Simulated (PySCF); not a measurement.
**Exercise with solution: oscillator strength and radiative lifetime**

In(Cl)2(OH)(NH3) (Cl2H4InNO), SMILES N.[OH][In]([Cl])[Cl] (of its parts, which are bonded in the computed structure), neutral, multiplicity 1.

Coordinates come from a B3LYP-D3(BJ)/def2-SVP optimisation. The structure was generated by enumeration; whether it is a known compound was not checked. The def2 effective core potentials stand for the cores of In; spin–orbit coupling is left out. The values are those of a single conformer.

TDDFT-CAM-B3LYP/def2-SVPD in PySCF puts the first singlet state with f over 0.02 at 5.41 eV (vertical), with the transition dipole (0.000, 0.000, 0.454) in atomic units.

**Question.** Find the oscillator strength, the wavelength and the radiative lifetime that this transition would have in vacuum if emission retraced absorption.

**Answer.** 
|μ|² = 0.2061 au, so |μ| = 1.15 D. ΔE = 5.41/27.211 = 0.1988 hartree. f = (2/3) ΔE |μ|² = 0.027 (the program prints 0.027).
λ = 1239.84/5.41 = 229 nm; ν = 43635 cm⁻¹.
Einstein's coefficient A = 0.6670 ν² f s⁻¹ (ν in cm⁻¹) = 3.5e7 s⁻¹, so τ = 1/A = 29 ns. This state is S1. The figure is the radiative limit of this one transition; relaxation, internal conversion, crossing to triplets and a medium change what is measured.
